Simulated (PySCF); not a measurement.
Ga2(mu-F)2(H)4 (F₂Ga₂H₄), SMILES [F][GaH2].[F][GaH2] (of the two monomers; the molecule is their bridged dimer), neutral, multiplicity 1.

Geometry: PBE-D3(BJ)/def2-SVP. The isomer is the one that the SMILES or the coordinates give; other isomers of the formula were not compared.

Method: PBE-D3(BJ)/def2-SVP in PySCF.

Frequencies are harmonic and unscaled.

| mode | ν (cm⁻¹) | IR (km/mol) | moving atoms (share of kinetic energy) |
|---|---|---|---|
| 1 | 76 | 1.1 | F 67 %, H 18 %, Ga 15 % |
| 2 | 211 | 0.0 | Ga 84 %, F 13 % |
| 3 | 320 | 0.0 | F 75 %, Ga 19 % |
| 4 | 384 | 0.0 | H 100 % |
| 5 | 402 | 32.7 | F 78 %, Ga 19 % |
| 6 | 414 | 0.0 | H 88 %, F 12 % |
| 7 | 445 | 312.9 | F 76 %, Ga 23 % |
| 8 | 463 | 0.0 | H 95 % |
| 9 | 466 | 0.0 | F 85 %, Ga 14 % |
| 10 | 518 | 104.8 | H 83 %, F 12 % |
| 11 | 654 | 0.0 | H 89 %, F 10 % |
| 12 | 675 | 201.9 | H 95 % |
| 13 | 692 | 195.7 | H 96 % |
| 14 | 710 | 0.0 | H 97 % |
| 15 | 1958 | 88.0 | H 100 % |
| 16 | 1963 | 0.0 | H 100 % |
| 17 | 1981 | 0.0 | H 98 % |
| 18 | 1984 | 374.2 | H 98 % |
